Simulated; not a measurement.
Values are calculated unless marked as measured or tabulated.
Sc+, configuration [Ar] 3d1 4s1 (the NIST ground configuration). Code: a radial shooting solver on a logarithmic mesh with Libxc functionals. Model: non-relativistic Kohn-Sham, exchange-only PBE, spin-unpolarised, spherical densities, point nucleus.

Normalised radial functions P(r) = r R(r), r in bohr:

```
   r/bohr * 3p, o 3d (the largest magnitude, 0.991, reaches the edge; | marks zero, & curves that meet)
 0.006124                             &
 0.007975                             &
  0.01047                             &
  0.01363                             &
  0.01789                             o*
   0.0233                             o*
  0.03058                             o *
  0.04014                             o  *
  0.05226                             o   *
   0.0686                             o     *
  0.08932                             |o       *
   0.1172                             |o         *
   0.1539                             | o          *
   0.2004                             |  o          *
    0.263                             |    o     *
   0.3425                             |    *  o
   0.4496                        *    |          o
   0.5901             *               |              o
   0.7684     *                       |                 o
    1.009  *                          |                   o
    1.313      *                      |                  o
    1.724              *              |                o
    2.245                     *       |             o
    2.946                          *  |         o
    3.867                            *|     o
    5.035                             *  o
    6.609                             *o
    8.606                             &
     11.3                             &
```

3p: eigenvalue -39.491 eV, 1 radial node at r = 0.394 bohr, <r> = 1.17 bohr, 90 % of the charge inside 1.81 bohr. 3d: eigenvalue -9.190 eV, 0 radial nodes, <r> = 1.73 bohr, 90 % of the charge inside 3.04 bohr.

Run time: the run behind this took 0.07 s of wall time on one thread of Arm Neoverse V2. The host was shared, so the time is rough.
